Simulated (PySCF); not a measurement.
In(H)3(OH2) (H₅InO), SMILES O.[InH3] (of its parts, which are bonded in the computed structure), neutral, multiplicity 1.

Coordinates come from a r2SCAN-D4/def2-TZVP optimisation. The def2 effective core potentials stand for the cores of In; spin–orbit coupling is left out.

Level of theory: PBE/def2-TZVPD run with PySCF.

Symmetry labels are those of the subgroup Cs that the program uses (full group Cs).

Computed valence orbital energies around the gap with their symmetry:
```json
[
 {"orbital": "HOMO−7", "symmetry": "A\"", "energy (eV)": "-17.86"},
 {"orbital": "HOMO−6", "symmetry": "A'", "energy (eV)": "-17.86"},
 {"orbital": "HOMO−5", "symmetry": "A\"", "energy (eV)": "-14.84"},
 {"orbital": "HOMO−4", "symmetry": "A'", "energy (eV)": "-11.62"},
 {"orbital": "HOMO−3", "symmetry": "A'", "energy (eV)": "-10.03"},
 {"orbital": "HOMO−2", "symmetry": "A'", "energy (eV)": "-8.70"},
 {"orbital": "HOMO−1", "symmetry": "A\"", "energy (eV)": "-6.44"},
 {"orbital": "HOMO", "symmetry": "A'", "energy (eV)": "-6.40"},
 {"orbital": "LUMO", "symmetry": "A'", "energy (eV)": "-1.88"},
 {"orbital": "LUMO+1", "symmetry": "A'", "energy (eV)": "-0.44"},
 {"orbital": "LUMO+2", "symmetry": "A'", "energy (eV)": "-0.13"},
 {"orbital": "LUMO+3", "symmetry": "A\"", "energy (eV)": "0.33"}
]
```
